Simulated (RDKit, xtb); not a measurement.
System: formyl cation, CHO, charge 1, multiplicity 1. SMILES: C#[O+]

Atoms: C1, O2, H3. Bonds: C1-O2, C1-H3.

Optimised bond lengths (Å) and angles (degrees) at several levels: UFF with RDKit; GFN1-xTB with xtb; GFN2-xTB with xtb.

| coordinate | UFF | GFN1-xTB | GFN2-xTB |
|---|---|---|---|
| C1-O2 | 1.128 | 1.091 | 1.091 |
| C1-H3 | 1.058 | 1.094 | 1.098 |
| O2-C1-H3 | 180.0 | 180.0 | 180.0 |
